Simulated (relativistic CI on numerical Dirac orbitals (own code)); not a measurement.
# Slater and spin-orbit integrals, Cf¹³⁺

These numbers are calculated, not measured: Dirac-Coulomb-Breit CI, KLI orbitals optimised for each configuration, a model potential for QED, unscaled Slater integrals (own radial code, finite nucleus).

Slater integrals F^k, G^k are unscaled and averaged over j, outside the closed core [Xe] 4f14 5d10; ζ comes from projecting the Hamiltonian with its Breit term on Σ l·s of the shell.

- 5f3 6s2 6p2: F^2(5f,5f) = 113160, F^4(5f,5f) = 76049, F^6(5f,5f) = 56702, ζ(5f) = 5098, F^2(6p,6p) = 83022, F^2(5f,6p) = 76867, G^2(5f,6p) = 40250, G^4(5f,6p) = 32404, ζ(6p) = 126130 cm⁻¹; <r>(5f) = 0.9069, <r^2>(5f) = 0.9408, <r>(6p) = 1.296, <r^2>(6p) = 1.865 (bohr units).
- 5f 6s2 6p4: ζ(5f) = 5568.6, F^2(6p,6p) = 83954, F^2(5f,6p) = 77552, G^2(5f,6p) = 39658, G^4(5f,6p) = 32125, ζ(6p) = 130550 cm⁻¹; <r>(5f) = 0.8905, <r^2>(5f) = 0.9066, <r>(6p) = 1.28, <r^2>(6p) = 1.821 (bohr units).
- 5f5 6s2: F^2(5f,5f) = 111210, F^4(5f,5f) = 74628, F^6(5f,5f) = 55586, ζ(5f) = 4631.4 cm⁻¹; <r>(5f) = 0.9229, <r^2>(5f) = 0.9749 (bohr units).

Averages of the first 10 configurations, taken without configuration mixing, which lowers the lowest level and can move excited configurations by several eV; other configurations of the list can lie among them:

```
 Configuration  Parity  States  Average energy above the lowest level (eV)
   5f3 6s2 6p2     odd    5460                                        38.7
    5f 6s2 6p4     odd     210                                        50.7
       5f5 6s2     odd    2002                                        33.8
   5f2 6s2 6p3     odd    1820                                        43.8
    5f2 6s 6p4    even    2730                                        89.7
    5f4 6s2 6d    even   10010                                        86.5
 5f 6s2 6p3 7s    even     560                                       129.0
 5f 6s2 6p3 7p     odd    1680                                       148.0
   5f3 6s2 7s2     odd     364                                       191.5
5f2 6s2 6p 7s2     odd     546                                       199.6
```

Run time: the run behind this took 3.4 s on one thread (processor not recorded).
